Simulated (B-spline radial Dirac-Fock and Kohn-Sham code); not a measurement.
**At⁷⁺: non-radiative channels of the N3 vacancy**

System: astatine as At⁷⁺, configuration [Xe] 4f14 5d10.

Method: a relativistic independent-particle model: LDA orbitals of the hole state, radiative multipoles to third order, Auger rates from the Coulomb interaction with a continuum orbital, Dirac-Fock energies. Computed with a radial atomic solver. Kinetic energies are configuration averages from the vacuum level; the two-hole energies are estimated from single-hole states.

| transition | kinetic energy (eV) | width (meV) | share (%) |
| --- | --- | --- | --- |
| N3-N5O3 | 16.63 | 1310 | 21.3 |
| N3-N4O4 | 69.66 | 147 | 2.4 |
| N3-N4O5 | 73.77 | 240 | 3.9 |
| N3-N5O4 | 96.71 | 1050 | 17.1 |
| N3-N5O5 | 101.5 | 1270 | 20.7 |
| N3-N6N7 | 216.7 | 90.6 | 1.5 |
| N3-N7N7 | 223.9 | 48.1 | 0.8 |
| N3-N6O1 | 230.6 | 70.9 | 1.2 |
| N3-N7O1 | 236.9 | 160 | 2.6 |
| N3-N6O2 | 283.4 | 38.4 | 0.6 |
| N3-N7O2 | 289.5 | 136 | 2.2 |
| N3-N6O3 | 314.7 | 470 | 7.6 |
| N3-N7O3 | 321.1 | 573 | 9.3 |
| N3-O1O3 | 327.9 | 40.2 | 0.7 |
| N3-O2O3 | 378.3 | 44.3 | 0.7 |
| N3-N6O5 | 399.5 | 75.9 | 1.2 |
| N3-N7O5 | 405.9 | 95.9 | 1.6 |
| N3-O3O3 | 408.6 | 57.8 | 0.9 |
| N3-O3O4 | 487.9 | 63.3 | 1.0 |
| N3-O3O5 | 493.3 | 85.5 | 1.4 |

Coster-Kronig rates are the weakest part of this model and often come out 1.5 to 2.5 times too large. The listed channels hold 99 % of the non-radiative rate. Summed by principal shells, of 6.15 eV in all: NNO 92.3 %, NOO 5.3 %, NNN 2.4 %.
